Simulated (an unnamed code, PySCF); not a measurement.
C2H10OSi3, SMILES C([Si@@H](C[SiH3])[SiH3])=O. Atoms are numbered in the order given.

```xyz
16

O      1.4599    -0.2230     2.4920
C      1.5873    -0.9189     1.5093
Si     0.3176    -0.8158     0.0469
Si     1.3221     0.5316    -1.6066
C     -1.2618    -0.0745     0.7567
Si    -2.4383     0.7490    -0.4637
H      2.4737    -1.6113     1.4233
H      0.1109    -2.1876    -0.5101
H      2.6710    -0.0160    -1.9406
H      1.4795     1.9233    -1.0926
H      0.4930     0.5588    -2.8469
H     -0.9288     0.6662     1.5056
H     -1.7971    -0.8638     1.3121
H     -3.6475     1.2825     0.2285
H     -2.8746    -0.2277    -1.5049
H     -1.7391     1.8764    -1.1478
```

The structure is a stationary point at B3LYP-D3(BJ)/def2-SVP. The structure was generated by enumeration; whether it is a known compound was not checked. One conformer was computed; it need not be the lowest.

Two levels are set side by side: PBE-D3(BJ)/def2-SVP (unnamed code) and B3LYP-D3(BJ)/def2-SVP (unnamed code). Each level has its own optimised geometry; the coordinates shown are those of the second. Frequencies come from the Hessian of PySCF at each geometry. Differences are taken from unrounded values.

| quantity | B3LYP-D3(BJ) |
|---|---|
| mean bond length (Å) | 1.538 |
| bond O1–C2 (Å) | 1.211 |
| bond C2–Si3 (Å) | 1.939 |
| bond Si3–Si4 (Å) | 2.358 |
| bond Si3–C5 (Å) | 1.884 |
| bond C5–Si6 (Å) | 1.885 |
| bond C2–H7 (Å) | 1.128 |
| bond Si3–H8 (Å) | 1.495 |
| bond Si4–H9 (Å) | 1.494 |
| bond Si4–H10 (Å) | 1.492 |
| bond Si4–H11 (Å) | 1.492 |
| bond C5–H12 (Å) | 1.105 |
| bond C5–H13 (Å) | 1.104 |
| bond Si6–H14 (Å) | 1.492 |
| bond Si6–H15 (Å) | 1.493 |
| bond Si6–H16 (Å) | 1.493 |
| highest harmonic wavenumber (cm⁻¹) | 3096 |
| mean harmonic wavenumber (cm⁻¹) | 1089 |
| zero-point energy (kcal/mol) | 65.36 |

**Question.** What does PBE-D3(BJ) give, and how far is it from B3LYP-D3(BJ)? (Estimate from the structure and the level; the computed values follow.)

**Answer.** 
| quantity | PBE-D3(BJ) | PBE-D3(BJ) minus B3LYP-D3(BJ) |
|---|---|---|
| mean bond length (Å) | 1.548 | 0.010 |
| bond O1–C2 (Å) | 1.219 | 0.008 |
| bond C2–Si3 (Å) | 1.950 | 0.011 |
| bond Si3–Si4 (Å) | 2.361 | 0.004 |
| bond Si3–C5 (Å) | 1.890 | 0.007 |
| bond C5–Si6 (Å) | 1.890 | 0.005 |
| bond C2–H7 (Å) | 1.138 | 0.010 |
| bond Si3–H8 (Å) | 1.509 | 0.014 |
| bond Si4–H9 (Å) | 1.507 | 0.013 |
| bond Si4–H10 (Å) | 1.505 | 0.013 |
| bond Si4–H11 (Å) | 1.505 | 0.013 |
| bond C5–H12 (Å) | 1.113 | 0.009 |
| bond C5–H13 (Å) | 1.111 | 0.007 |
| bond Si6–H14 (Å) | 1.505 | 0.013 |
| bond Si6–H15 (Å) | 1.506 | 0.013 |
| bond Si6–H16 (Å) | 1.506 | 0.013 |
| highest harmonic wavenumber (cm⁻¹) | 3046 | -49 |
| mean harmonic wavenumber (cm⁻¹) | 1055 | -34 |
| zero-point energy (kcal/mol) | 63.32 | -2.04 |

Exact exchange shortens and stiffens bonds; PBE has none. Differences between two approximate levels are no errors against the true value.
